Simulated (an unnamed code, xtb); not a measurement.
## Isomers of CH10OSi3 in order of energy

4 gas-phase structures of CH10OSi3, from a drawn sample of its isomers (lower ones may exist). Each was relaxed with GFN2-xTB; where two conformers were screened, the lower at r2SCAN-D4/def2-SVP is listed:

A. `C[Si@@H]([SiH3])O[SiH3]`, a singlet
B. `C[SiH2][SiH2]O[SiH3]`, a singlet
C. `[SiH3]C[SiH2]O[SiH3]`, a singlet
D. `C[SiH2]O[SiH2][SiH3]`, a singlet

Task: Which do you expect lowest at r2SCAN-D4/def2-SVP, and how would the others follow?

Result: Calculated order at r2SCAN-D4/def2-SVP: C (0.0), D (8.1), A (8.9), B (20.7) kJ/mol. Less than 1 kcal/mol parts D and A, so the order within that pair means little.

Energies above the lowest of each column, in kJ/mol; the last columns are at B3LYP-D3(BJ)/def2-SVP geometries:

```csv
structure,GFN2-xTB,HF/STO-3G,r2SCAN-D4/def2-SVP,B3LYP-D3(BJ)/def2-SVP,CCSD(T)/def2-SVP + ΔMP2/def2-TZVPP
C,0.0,10.3,0.0,0.0,0.0
D,28.5,0.0,8.1,3.4,10.9
A,30.0,1.3,8.9,5.2,11.5
B,26.6,14.0,20.7,15.6,22.0
```

CCSD(T)/def2-SVP + ΔMP2/def2-TZVPP puts C lowest; HF/STO-3G picks D. Flexible structures stand in one conformer each, not always the lowest. D keeps a small imaginary mode. A keeps a small imaginary mode. ΔMP2 is the change of the MP2 energy from the smaller to the larger basis.

Over these structures GFN2-xTB departs from r2SCAN-D4/def2-SVP by 8.9 kJ/mol on average once a common shift is removed. The r2SCAN-D4/def2-SVP energy: about 1.7 s on a shared host (unnamed code).

Hardware used for the timed runs behind this: 4 threads of Arm Neoverse V1. The machines were shared with other jobs. The unnamed code was a development build.
